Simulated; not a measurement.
Cl4Fe (SMILES [Cl][Fe-]([Cl])([Cl])[Cl]), charge -1, sextet, geometry from GFN2-xTB (such geometries of metal compounds can be far from the true shape) (a gas-phase anion). Base run: the program with CAM-B3LYP/def2-SVP.

Geometry (Å):
```xyz
5

Fe     0.0000     0.0000     0.0000
Cl     1.7186    -0.5636    -1.2085
Cl     0.6557     0.4624     2.0218
Cl    -0.9559     1.7494    -0.8702
Cl    -1.4183    -1.6482     0.0568
```
Charge -1, spin multiplicity 6.
Orbitals are unrestricted.
All else is at the program's defaults.
Base energy -3104.17994 Eh.

The base run was repeated with changes; each row names its change, and settings that it needs were set with it.

```json
[
 {"change": "base", "ΔE vs base (eV)": "0.00", "<S^2>": "8.758", "outcome": "converged"},
 {"change": "charge = 0; multiplicity = 1", "ΔE vs base (eV)": "7.19", "<S^2>": "0.000", "outcome": "converged"},
 {"change": "charge = -1; multiplicity = 8; reference = restricted open-shell", "ΔE vs base (eV)": "(withheld)", "<S^2>": "15.750", "outcome": "converged"},
 {"change": "charge = -1; multiplicity = 10", "ΔE vs base (eV)": "17.90", "<S^2>": "24.764", "outcome": "converged"},
 {"change": "charge = 1; multiplicity = 6", "ΔE vs base (eV)": "-", "<S^2>": "-", "outcome": "cut at the time limit"},
 {"change": "charge = -1; multiplicity = 4", "ΔE vs base (eV)": "(withheld)", "<S^2>": "(withheld)", "outcome": "converged"},
 {"change": "reference = restricted open-shell", "ΔE vs base (eV)": "0.10", "<S^2>": "8.750", "outcome": "converged"},
 {"change": "charge = -1; multiplicity = 4; reference = restricted open-shell", "ΔE vs base (eV)": "1.73", "<S^2>": "3.750", "outcome": "converged"},
 {"change": "charge = 0; multiplicity = 3", "ΔE vs base (eV)": "6.82", "<S^2>": "2.903", "outcome": "converged"},
 {"change": "charge = -1; multiplicity = 8", "ΔE vs base (eV)": "7.58", "<S^2>": "15.763", "outcome": "converged"},
 {"change": "charge = -2; multiplicity = 1", "ΔE vs base (eV)": "(withheld)", "<S^2>": "0.000", "outcome": "converged"}
]
```

Problem. Fill in the missing entries.

Solution. 
- charge = -1; multiplicity = 8; reference = restricted open-shell, ΔE vs base (eV): 7.73
- charge = -1; multiplicity = 4, ΔE vs base (eV): 1.46
- charge = -1; multiplicity = 4, <S^2>: 4.413
- charge = -2; multiplicity = 1, ΔE vs base (eV): 5.50

All states are at the same geometry, so the differences are vertical. Another spin state may lie lower: the quintets of the neutral molecule and of the dianion were not run, and tetrahedral FeCl4²⁻ is high-spin, so its closed-shell singlet is not its ground state. Anions depend strongly on diffuse functions, and one that lies above the neutral species isn't bound at this level. A row whose <S^2> is well above S(S+1) is a mixture of spin states.
